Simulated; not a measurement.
Reactions of C2H7AlO, SMILES `C[CH2][AlH][OH]`.

Calculated with an electronic-structure code (gas phase, PBE0-D4/def2-TZVP geometries, no zero-point term in ΔE). CCSD(T)/CBS is the MP2 limit (def2-TZVPP, def2-QZVPP) plus CCSD(T) − MP2 in def2-TZVPP, frozen cores. This one scheme is used for every species. DFT in def2-TZVPP. For Ga, Ge, Se outer-core shells are correlated without core-valence functions, which leaves a few kJ/mol of doubt a bond. Scalar relativity is left out up to krypton. Each species was taken in one conformer, which may not be the lowest. Close contacts that the SMILES don't draw, and that count in the energies: Se···Al 2.72 Å in `[OH][AlH][CH2][SeH]`.

| reaction | r2SCAN-D4 (eV) |
| --- | --- |
| `C[CH2][AlH][OH]` + `C=N[SiH2][GeH3]` → `C=[N][AlH][CH2]C` + `O[SiH2][GeH3]` | 0.15 |
| `C[CH2][AlH][OH]` + `CC[SiH3]` → `C[CH2][AlH][SiH3]` + ethanol | 2.16 |
| `C[CH2][AlH][OH]` + `C[B](N)[GaH2]` → `C[CH2][Al]([NH2])[OH]` + `C[BH][GaH2]` | 0.42 |
| `C[CH2][AlH][OH]` + `C#CO` → `C#CO[CH2][AlH][OH]` + CH₄ | -0.06 |
| `C[CH2][AlH][OH]` → `[CH3][Al]([CH3])[OH]` | -0.71 |
| `C[CH2][AlH][OH]` + `C=N` → `C=[N][AlH][CH2]C` + H₂O | 0.62 |
| `C[CH2][AlH][OH]` + `[OH][Zn][O][SiH3]` → `C[CH2][Al]([OH])[OH]` + `[SiH3][O][ZnH]` | -1.31 |
| `C[CH2][AlH][OH]` + H₂ → `C[CH2][AlH2]` + H₂O | 1.37 |
| `C[CH2][AlH][OH]` + H₂Se → `[OH][AlH][CH2][SeH]` + CH₄ | -0.39 |
| `C[CH2][AlH][OH]` + H₂O → `[OH][AlH][OH]` + ethane | -1.63 |

Q: Give the CCSD(T)/CBS values in the same order. (An estimate is asked.)

A: Computed: 0.19, 2.22, 0.42, 0.07, -0.66, 0.64, -1.21, 1.30, -0.35, -1.58 eV.

Largest T1 diagnostic: 0.016, for `[OH][Zn][O][SiH3]`.

Wall times of runs on species here (2 to 13 atoms): PBE0-D4/def2-TZVPP single point (25 runs), 0.05 to 7 s each; PBE0-D4/def2-TZVP vibrational analysis (23 runs), 0.15 s to 5.3 min each. They ran on 2 to 4 threads of various AMD EPYC, Arm Neoverse and Intel Xeon processors (where recorded). Some hosts were shared with other jobs. The program was a development build.
